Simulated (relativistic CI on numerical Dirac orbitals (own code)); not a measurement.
**Energy levels of Rf93+**

Method of calculation: Dirac-Coulomb-Breit CI, separate exchange-only KLI orbitals for each configuration, a model potential for QED, unscaled Slater integrals (own radial code, finite nucleus).

Configuration list (outside the closed core [Ne]): 3s, 3p, 3d, 4s, 4p, 4d, 4f, 5s, 5p, 5d, 5f, 5g, 6s, 6p, 6d. Levels of other configurations are missing.

The lowest level is 3s ²S1/2, with 100 % of that term; Hund's rules for 3s give ²S with J = 1/2, in agreement.

| No. | Configuration | Term | J | E (eV) | % | Next component (%) | Landé g | jj configuration (%) |
| --- | --- | --- | --- | --- | --- | --- | --- | --- |
| 1 | 3s | ²S | 1/2 | 0.0 | 100 |  | 1.958 | 3s (100) |
| 2 | 3p | ²P° | 1/2 | 280.3 | 100 |  | 0.621 | 3p1/2 (100) |
| 3 | 3p | ²P° | 3/2 | 2320.1 | 100 |  | 1.303 | 3p3/2 (100) |
| 4 | 3d | ²D | 3/2 | 2604.5 | 100 |  | 0.769 | 3d3/2 (100) |
| 5 | 3d | ²D | 5/2 | 3005.6 | 100 |  | 1.172 | 3d5/2 (100) |
| 6 | 4s | ²S | 1/2 | 7738.4 | 100 |  | 1.978 | 4s (100) |
| 7 | 4p | ²P° | 1/2 | 7851.7 | 100 |  | 0.642 | 4p1/2 (100) |
| 8 | 4p | ²P° | 3/2 | 8684.5 | 100 |  | 1.317 | 4p3/2 (100) |
| 9 | 4d | ²D | 3/2 | 8791.9 | 100 |  | 0.783 | 4d3/2 (100) |
| 10 | 4d | ²D | 5/2 | 8965.3 | 100 |  | 1.185 | 4d5/2 (100) |
| 11 | 4f | ²F° | 5/2 | 9015.7 | 100 |  | 0.841 | 4f5/2 (100) |
| 12 | 4f | ²F° | 7/2 | 9092.3 | 100 |  | 1.128 | 4f7/2 (100) |
| 13 | 5s | ²S | 1/2 | 11130.0 | 100 |  | 1.987 | 5s (100) |
| 14 | 5p | ²P° | 1/2 | 11185.9 | 100 |  | 0.651 | 5p1/2 (100) |
| 15 | 5p | ²P° | 3/2 | 11602.2 | 100 |  | 1.323 | 5p3/2 (100) |
| 16 | 5d | ²D | 3/2 | 11654.6 | 100 |  | 0.789 | 5d3/2 (100) |
| 17 | 5d | ²D | 5/2 | 11743.9 | 100 |  | 1.190 | 5d5/2 (100) |
| 18 | 5f | ²F° | 5/2 | 11769.2 | 100 |  | 0.847 | 5f5/2 (100) |
| 19 | 5f | ²F° | 7/2 | 11808.7 | 100 |  | 1.133 | 5f7/2 (100) |
| 20 | 5g | ²G | 7/2 | 11812.0 | 100 |  | 0.879 | 5g7/2 (100) |
| 21 | 5g | ²G | 9/2 | 11835.1 | 100 |  | 1.102 | 5g9/2 (100) |
| 22 | 6s | ²S | 1/2 | 12905.2 | 100 |  | 1.992 | 6s (100) |
| 23 | 6p | ²P° | 1/2 | 12936.7 | 100 |  | 0.656 | 6p1/2 (100) |
| 24 | 6p | ²P° | 3/2 | 13173.3 | 100 |  | 1.327 | 6p3/2 (100) |
| 25 | 6d | ²D | 3/2 | 13202.8 | 100 |  | 0.792 | 6d3/2 (100) |
| 26 | 6d | ²D | 5/2 | 13254.5 | 100 |  | 1.194 | 6d5/2 (100) |

Energies count from the lowest computed level; ° marks odd parity. Filled j subshells are mostly left out of the jj labels.

The mean weight of the leading LS term, summed over parents, in these 26 levels is 100 %, and that of the leading jj configuration (from the same eigenvectors) 100 %.

At this charge energies of transitions that change n are usually good to better than 1 %, and those within a shell (Δn = 0) to a few per cent.

Timing: the calculation behind this took 0.59 s of wall time on one thread (processor not recorded).
